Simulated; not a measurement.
Isolated molecules relaxed with PBE0-D4/def2-TZVP; ΔE leaves out vibrations. CCSD(T)/CBS adds triple-zeta CCSD(T) − MP2 to the extrapolated MP2 energy (def2 sets, frozen cores). This one scheme is used for every species. Functionals use def2-TZVPP. B3LYP here is the variant with VWN-RPA as its local correlation; programs differ in this. HSE06 is defined as in plane-wave codes. One conformer a species, not always the lowest.

`C#C[SiH2]P` + `C=COC` → `C#CCOC=C` + `[SiH3]P`  (formal exchange of groups at a C–Si bond)

`C#C[SiH2]P`:

```xyz
9

C     1.210    1.147   -1.919
C     0.902    0.490   -0.955
Si    0.386   -0.484    0.497
P    -1.580    0.347    1.220
H     1.488    1.726   -2.769
H     1.389   -0.317    1.578
H     0.322   -1.915    0.108
H    -2.310   -0.237    0.151
H    -1.807   -0.756    2.088
```

`C=COC`:

Cartesian coordinates in Å:
```
C 1.206 0.751 0.268
C 0.758 0.069 -0.781
O -0.404 -0.597 -0.902
C -1.258 -0.572 0.217
H 0.657 0.854 1.194
H 2.172 1.232 0.200
H 1.334 -0.016 -1.697
H -2.139 -1.152 -0.052
H -0.774 -1.023 1.090
H -1.553 0.453 0.463
```

`C#CCOC=C`:

```xyz
12

C     1.267   -1.530   -2.519
C     0.894   -0.871   -1.590
C     0.476   -0.048   -0.472
O    -0.700   -0.585    0.098
C    -1.197    0.088    1.153
C    -0.721    1.190    1.723
H     1.591   -2.121   -3.342
H     1.273   -0.008    0.284
H     0.292    0.980   -0.811
H    -2.094   -0.403    1.513
H    -1.250    1.603    2.571
H     0.170    1.706    1.392
```

`[SiH3]P`:

```xyz
7

Si    0.702    0.239   -0.346
P    -0.998   -1.065    0.354
H     0.793    0.121   -1.825
H     1.958   -0.280    0.257
H     0.551    1.673    0.015
H    -2.000   -0.175   -0.119
H    -1.006   -0.514    1.664
```

```json
{"level": "LDA (SPW92)", "ΔE (kJ/mol)": "49.8", "difference from CCSD(T)/CBS": "-16.4"}
{"level": "PBE-D4", "ΔE (kJ/mol)": "59.1", "difference from CCSD(T)/CBS": "-7.1"}
{"level": "revPBE-D4", "ΔE (kJ/mol)": "60.1", "difference from CCSD(T)/CBS": "-6.1"}
{"level": "BLYP-D4", "ΔE (kJ/mol)": "63.2", "difference from CCSD(T)/CBS": "-3.0"}
{"level": "PBE0-D4", "ΔE (kJ/mol)": "59.8", "difference from CCSD(T)/CBS": "-6.4"}
{"level": "B3LYP-D4", "ΔE (kJ/mol)": "63.2", "difference from CCSD(T)/CBS": "-3.0"}
{"level": "r2SCANh-D4", "ΔE (kJ/mol)": "63.8", "difference from CCSD(T)/CBS": "-2.4"}
{"level": "HSE06-D4", "ΔE (kJ/mol)": "60.0", "difference from CCSD(T)/CBS": "-6.2"}
{"level": "BHLYP-D4", "ΔE (kJ/mol)": "64.5", "difference from CCSD(T)/CBS": "-1.7"}
{"level": "CAM-B3LYP-D4", "ΔE (kJ/mol)": "60.4", "difference from CCSD(T)/CBS": "-5.8"}
{"level": "ωB97M-V", "ΔE (kJ/mol)": "62.6", "difference from CCSD(T)/CBS": "-3.6"}
{"level": "B2PLYP", "ΔE (kJ/mol)": "64.5", "difference from CCSD(T)/CBS": "-1.7"}
{"level": "PBE-QIDH", "ΔE (kJ/mol)": "62.8", "difference from CCSD(T)/CBS": "-3.4"}
{"level": "PBE", "ΔE (kJ/mol)": "58.2", "difference from CCSD(T)/CBS": "-8.0"}
{"level": "revPBE", "ΔE (kJ/mol)": "60.3", "difference from CCSD(T)/CBS": "-5.9"}
{"level": "BLYP", "ΔE (kJ/mol)": "61.5", "difference from CCSD(T)/CBS": "-4.7"}
{"level": "r2SCAN", "ΔE (kJ/mol)": "64.0", "difference from CCSD(T)/CBS": "-2.2"}
{"level": "PBE0", "ΔE (kJ/mol)": "58.9", "difference from CCSD(T)/CBS": "-7.3"}
{"level": "B3LYP", "ΔE (kJ/mol)": "61.5", "difference from CCSD(T)/CBS": "-4.7"}
{"level": "r2SCANh", "ΔE (kJ/mol)": "63.6", "difference from CCSD(T)/CBS": "-2.6"}
{"level": "r2SCAN0", "ΔE (kJ/mol)": "63.0", "difference from CCSD(T)/CBS": "-3.2"}
{"level": "BHLYP", "ΔE (kJ/mol)": "62.1", "difference from CCSD(T)/CBS": "-4.1"}
{"level": "CAM-B3LYP", "ΔE (kJ/mol)": "59.4", "difference from CCSD(T)/CBS": "-6.8"}
{"level": "LC-ωPBE", "ΔE (kJ/mol)": "57.7", "difference from CCSD(T)/CBS": "-8.5"}
{"level": "RPA@PBE/def2-TZVPP", "ΔE (kJ/mol)": "63.3", "difference from CCSD(T)/CBS": "-2.9"}
{"level": "HF/def2-SVP", "ΔE (kJ/mol)": "55.6", "difference from CCSD(T)/CBS": "-10.6"}
{"level": "MP2/def2-SVP", "ΔE (kJ/mol)": "55.5", "difference from CCSD(T)/CBS": "-10.7"}
{"level": "CCSD/def2-SVP", "ΔE (kJ/mol)": "51.9", "difference from CCSD(T)/CBS": "-14.3"}
{"level": "CCSD(T)/def2-SVP", "ΔE (kJ/mol)": "52.1", "difference from CCSD(T)/CBS": "-14.1"}
{"level": "HF/def2-TZVPP", "ΔE (kJ/mol)": "63.1", "difference from CCSD(T)/CBS": "-3.1"}
{"level": "MP2/def2-TZVPP", "ΔE (kJ/mol)": "67.7", "difference from CCSD(T)/CBS": "1.5"}
{"level": "SCS-MP2/def2-TZVPP", "ΔE (kJ/mol)": "66.7", "difference from CCSD(T)/CBS": "0.5"}
{"level": "CCSD/def2-TZVPP", "ΔE (kJ/mol)": "63.3", "difference from CCSD(T)/CBS": "-2.9"}
{"level": "CCSD(T)/def2-TZVPP", "ΔE (kJ/mol)": "64.1", "difference from CCSD(T)/CBS": "-2.1"}
{"level": "HF/def2-QZVPP", "ΔE (kJ/mol)": "63.3", "difference from CCSD(T)/CBS": "-2.9"}
{"level": "MP2/def2-QZVPP", "ΔE (kJ/mol)": "68.9", "difference from CCSD(T)/CBS": "2.7"}
{"level": "SCS-MP2/def2-QZVPP", "ΔE (kJ/mol)": "68.0", "difference from CCSD(T)/CBS": "1.8"}
{"level": "HF/CBS(def2)", "ΔE (kJ/mol)": "63.4", "difference from CCSD(T)/CBS": "-2.8"}
{"level": "MP2/CBS(def2)", "ΔE (kJ/mol)": "69.8", "difference from CCSD(T)/CBS": "3.6"}
{"level": "CCSD/CBS(def2)", "ΔE (kJ/mol)": "65.4", "difference from CCSD(T)/CBS": "-0.8"}
{"level": "CCSD(T)/CBS", "ΔE (kJ/mol)": "66.2", "difference from CCSD(T)/CBS": "0"}
```

Largest T1 diagnostic among the species: 0.014.

At CCSD(T), def2-SVP lies −14.1 kJ/mol from the extrapolated value and def2-TZVPP −2.1 kJ/mol. Leaving LDA and LC-ωPBE aside and taking each functional with its dispersion term where it has one, the values spread over 5.4 kJ/mol, from PBE-D4 to BHLYP-D4. LDA lies −8.4 kJ/mol from PBE without D4.

CCSD(T)/CBS has its own doubt, a few kJ/mol and more with outer-core shells, so smaller differences from it don't rank the levels.

Wall times of runs on species here (7 to 12 atoms): revPBE-D4/def2-TZVPP single point (4 runs), 2.1 to 2.8 s each; PBE0-D4/def2-TZVPP single point (4 runs), 2.1 to 4.2 s each; CAM-B3LYP-D4/def2-TZVPP single point (4 runs), 3.3 to 4.7 s each; r2SCANh-D4/def2-TZVPP single point (4 runs), 4.7 to 7 s each; MP2/def2-QZVPP single point (3 runs), 26 to 31 s each; PBE0-D4/def2-TZVP vibrational analysis (4 runs), 87 s to 2.8 min each. They ran on 2 to 4 threads of Arm Neoverse V1 (where recorded). Some hosts were shared, and the program was a development build.
